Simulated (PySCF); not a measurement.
[V(CN)4]- holds V(III), d2, at total charge -1. The structure is a model geometry with rigid ligands and bond lengths from ionic radii, not a minimum; coordination tetrahedral, point group Td, metal–donor distances 1.92 Å.

```
9

V     0.000    0.000    0.000
C     1.109    1.109    1.109
N     1.781    1.781    1.781
C    -1.109   -1.109    1.109
N    -1.781   -1.781    1.781
C    -1.109    1.109   -1.109
N    -1.781    1.781   -1.781
C     1.109   -1.109   -1.109
N     1.781   -1.781   -1.781
```

Method (PySCF 2.14, density fitting): CASSCF(2,5) with orbitals averaged over all microstates of the shell, strongly contracted NEVPT2 on the averaged canonical orbitals; basis x2c-TZVPall on the metal, x2c-SVPall elsewhere; spin-free X2C; IEF-PCM water; spin-orbit coupling by state interaction with the mean-field operator over all roots.

**Question.** What is the ground state?

**Answer.** 3A2 (S = 1, orbital degeneracy 1), with 2.0 electrons in the lower (e-type) set and 0.0 in the upper (t2-type) set, by NEVPT2.

**Question.** List the excited states of the same spin.

**Answer.** By NEVPT2: 3T2 at 12601 cm⁻¹ (794 nm); 3T1 at 18222 cm⁻¹ (549 nm); 3T1 at 27253 cm⁻¹ (367 nm). The strongest, at 18222 cm⁻¹, has f = 1.1e-02.

**Question.** Which is the lowest state of another spin?

**Answer.** 1E at 10384 cm⁻¹ by NEVPT2; CASSCF alone puts it at 12855 cm⁻¹ above the same ground state.

**Question.** Give the fitted ligand-field and repulsion parameters.

**Answer.** At CASSCF level (the NEVPT2 levels don't fit a ligand-field model well): orbital energies 0, 0, 10986, 10986, 10986 cm⁻¹; 10Dq = 10986 cm⁻¹; B = 716 cm⁻¹; C = 3181 cm⁻¹; B over its free-ion value at the same level 0.660; the fit misses the states by 809 cm⁻¹ rms, so splittings below that are unsure; ζ = 146 cm⁻¹ (free ion 209).

**Question.** What magnetic behaviour follows?

**Answer.** The ground multiplet follows a spin Hamiltonian with S = 1, g = 1.960, 1.960, 1.960, D = 0 (spin-orbit part alone); the lowest levels hold 100 % of the spin-free ground state. μeff is 2.82 μB at 300 K and 2.77 μB at 10 K; the spin-only value is 2.83 μB.

The geometry is a model, and the complex may not exist in this form. An active orbital has only 0.74 squared overlap with the free ion's shell, so the metal shell alone is a small active space here. NEVPT2 on the d shell alone tends to put d–d bands too high for such charged or covalently bound ions.

The job took 15 s on one thread of Arm Neoverse V1 (shared host), with 160 basis functions, launched as `OMP_NUM_THREADS=1 python lf_run.py task.json out`.
